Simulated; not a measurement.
Results of a calculation; reference values are marked as such.
Task: The mean radii <r> (bohr) of the occupied orbitals of an atom or ion are listed with their occupations. Code: a radial shooting solver on a logarithmic mesh with Libxc functionals. Model: scalar-relativistic Kohn-Sham, PBE, spin-polarised, spherical densities, finite nucleus; Fermi nuclear charge, rms radius of each element as measured or else 0.836 A^(1/3) + 0.57 fm.

orbital  occ.      <r>
1s down     1  0.01181
1s up       1  0.01181
2s up       1  0.04951
2s down     1  0.04951
2p up       3  0.04751
2p down     3  0.04751
3s up       1   0.1281
3s down     1   0.1281
3p up       3   0.1346
3p down     3   0.1346
3d up       5   0.1231
3d down     5   0.1231
4s up       1   0.2743
4s down     1   0.2743
4p up       3   0.2996
4p down     3   0.2996
4d up       5   0.3091
4d down     5   0.3090
4f up       7   0.2974
4f down     7   0.2974
5s up       1   0.5467
5s down     1   0.5464
5p up       3   0.6118
5p down     3   0.6115
5d up       5   0.6786
5d down     5   0.6783
6s up       1    1.004
6s down     1    1.004
5f up       1   0.7705

Name the element and its charge. Open shells, if any, are filled with parallel spins first.

Result: Z = 101, mendelevium, charge +20: Md20+ in [Hg] 5f1. The 1s radius gives Z: for a bare nucleus <r> = (2 gamma + 1)/(2Z) with gamma = sqrt(1 - (Z/c)^2), 0.01164 bohr for Z = 101, and screening makes it slightly larger (0.01181 here). The occupations add up to 81, and the charge is Z minus that.

Run time: the run behind this took 0.3 s of wall time on one thread (processor not recorded).
